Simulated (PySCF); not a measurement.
Bonds (- single, = double, # triple, : aromatic): F1-B2 1.322 Å, B2-F3 1.325 Å, B2-C4 1.566 Å, C4-C5 1.529 Å, C5-B6 1.561 Å, B6-Cl7 1.761 Å, B6-Cl8 1.749 Å. C4 carries H9, H10; C5 carries H11, H12.

Fast rotation and ring inversion assumed for equivalent nuclei, gas phase, one conformer, non-relativistic Hamiltonian. GIAO KT2/pcSseg-2 shieldings; geometry: PBE0-D3(BJ)/def2-SVP; PySCF.

Chemical shifts δ = σref − σ; 13C (182.28 ppm), 1H (31.18 ppm) against TMS; 19F (136.34 ppm) vs CFCl3; 11B (98.29 ppm) vs BF3·OEt2; 35Cl (942.53 ppm) against HCl, all at this level.

```json
{"atoms": "H11/H12", "nucleus": "1H", "count": "2", "δ (ppm)": "1.87"}
{"atoms": "C4", "nucleus": "13C", "count": "1", "δ (ppm)": "11.7"}
{"atoms": "B6", "nucleus": "11B", "count": "1", "δ (ppm)": "63.2"}
{"atoms": "F1/F3", "nucleus": "19F", "count": "2", "δ (ppm)": "?"}
{"atoms": "B2", "nucleus": "11B", "count": "1", "δ (ppm)": "26.5"}
{"atoms": "H9/H10", "nucleus": "1H", "count": "2", "δ (ppm)": "?"}
{"atoms": "Cl7/Cl8", "nucleus": "35Cl", "count": "2", "δ (ppm)": "286"}
{"atoms": "C5", "nucleus": "13C", "count": "1", "δ (ppm)": "27.8"}
```

Problem. Fill in the missing shifts.

Solution. 
- H9/H10: 1.10 ppm, hydrogen on an sp3 CH2 bonded to B
- F1/F3: -98.6 ppm, fluorine bonded to B

A carbon bonded to boron is broadened by the quadrupolar boron nucleus and is often missing from a measured spectrum. Shifts are as computed. Against solution values, carbons near 30 ppm lie about +3 ppm off and those near 130 ppm about -1 ppm. Of 1313 compounds with measured shifts, 239 miss one by over three times the rms of a fit or turn the order of signals round; such compounds aren't used in these exercises. Unscaled 19F shifts against computed CFCl3 carry errors that often reach 10 to 50 ppm.

Cost: the KT2/pcSseg-2 NMR shielding run behind this (12 atoms in its input) took 71 s (wall time) on one thread of Arm Neoverse V2, with a peak memory of 1.2 GiB. The host was shared with other jobs.
